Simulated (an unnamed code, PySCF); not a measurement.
C$_{3}$H$_{6}$O, triplet, at a GFN2-xTB geometry (a higher spin typed on purpose: for a closed-shell molecule this is an excited state), atoms displaced at random by about 0.03 Å a coordinate. Base run: PBE/6-31G, gradient (PySCF).

Here is a job for PySCF.
```python
from pyscf import gto, scf, dft

mol = gto.Mole()
mol.atom = '''
    C    -1.24339244    0.00508114   -0.71315003
    C     0.00762934    0.22164803    0.27525167
    C     1.22770287    0.21644477   -0.57933584
    O    -0.03372966   -0.39648198    1.36605326
    H    -1.20906356   -0.97271931   -1.19621629
    H    -1.19034278    0.76034516   -1.48033476
    H    -2.12512216    0.12373986   -0.06586633
    H     2.11220003    0.47232605    0.15208298
    H     1.40382884   -0.75290836   -0.99643406
    H     1.23703064    0.98552367   -1.33767565
'''
mol.basis = '6-31g'
mol.spin = 2
mol.verbose = 4
mol.build()

mf = dft.UKS(mol)
mf.xc = 'pbe'
mf.kernel()
g = mf.nuc_grad_method()
grad = g.kernel()
```

Programs used: unnamed code, PySCF; a row that names a program was run with it.

The coordinate followed is y of atom 5.

The base run was repeated with changes; each row names its change, and settings that it needs were set with it.

| change | dE/dx (Eh/bohr) | net force (Eh/bohr) |
|---|---|---|
| base | 0.012310 | 0.000028 |
| conv_tol = 1e-11 | 0.012310 | 0.000028 |
| finite difference step (bohr) = 0.01; conv_tol = 1e-11 | 0.012317 | - |
| grids.level = 5; grid_response = on | 0.012311 | 0.000000 |
| finite difference step (bohr) = 0.2; conv_tol = 1e-11 | 0.017250 | - |
| density fitting = on | 0.012298 | 0.000028 |
| grids.level = 0; grid_response = on | 0.011423 | 0.000000 |
| grids.level = 1; grid_response = on | 0.012365 | 0.000000 |
| code = unnamed | 0.012311 | 0.000000 |
| conv_tol = 1e-6 | 0.012314 | 0.000028 |
| finite difference step (bohr) = 1e-4; conv_tol = 1e-11 | 0.012305 | - |
| grids.level = 0; grid_response = off | 0.012604 | 0.003548 |

The net force is zero for an exact gradient.

Open shells are given as the SCF converged; they aren't shown to be the lowest states, and a large step between rows can be another state.
